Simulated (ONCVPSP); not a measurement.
## Pu, ONCV: configuration errors across variants

- Element: Pu (Z = 94)
- Generator: ONCVPSP 4.0.1
- Type: optimised norm-conserving Vanderbilt (ONCV)
- Functional: PBE
- Relativity: scalar-relativistic
- Frozen core: [Xe] 4f14 5d10 6s2
- Valence charge: 14
- Reference configuration: 5f6 6p6 7s2
- Partial waves: 7s: rc 3.70 bohr, ncon 4, nbas 8, qcut 1.5 1/bohr, 2 projectors, debl 3.9 Ha; 6p: rc 1.90 bohr, ncon 4, nbas 8, qcut 3.7 1/bohr, 1 projector; d scattering state at 0.23 Ha: rc 3.70 bohr, ncon 4, nbas 7, qcut 2.9 1/bohr, 2 projectors, debl 2 Ha; 5f: rc 1.20 bohr, ncon 4, nbas 8, qcut 10.1 1/bohr, 1 projector
- Local potential: polynomial inside 1.00 bohr (lpopt 3, dvloc0 0 Ha)
- Core correction: polynomial model core, fcfact 0.15

In the d channel the program set the typed energies aside and used -0.048, 1.952 Ha.

All-electron excitation energies from the reference (eV): (1) 5f6 6p6 7s1 6.329; (2) 5f6 6p6 7s0 18.049; (3) 5f6 6p6 7s1.5 2.531.

A true bound ghost makes a file unfit for plane-wave use even where its test errors are small: the radial tests pick states by their node count and pass the ghost by.

Errors AE − PS in meV (a dash: test not solved or not reliable):

```csv
change,(1),(2),(3),bound ghosts,GHOST(+) flags above zero
base,-68,-51,-22,"s, p, d",s
d: rc 3.52,-68,-51,-22,"s, p, d",s
p: rc 2.3,-68,-52,-22,"s, p, d",s
"all radii but the core radius scaled by about 1.20 (s 4.44, p 2.28, d 4.44, f 1.44 bohr); local potential polynomial inside 1.20 bohr (lpopt 3, dvloc0 0 Ha)",–,–,–,s,d
"local potential polynomial inside 1.15 bohr (lpopt 5, dvloc0 4 Ha)",+1.6,-56,+1.0,"s, p",d
p: nbas 9,-68,-51,-22,"s, p, d",s
```

**Question.** Give the same row for: p: qcut 4.2.

**Answer.** -67, -51, -22; bound ghosts: s, p, d; GHOST(+) flags above zero: s.

Timing: 7 timed runs behind this took 4.1 to 4.2 s of wall time each (median 4.2 s), on one thread (processor not recorded).
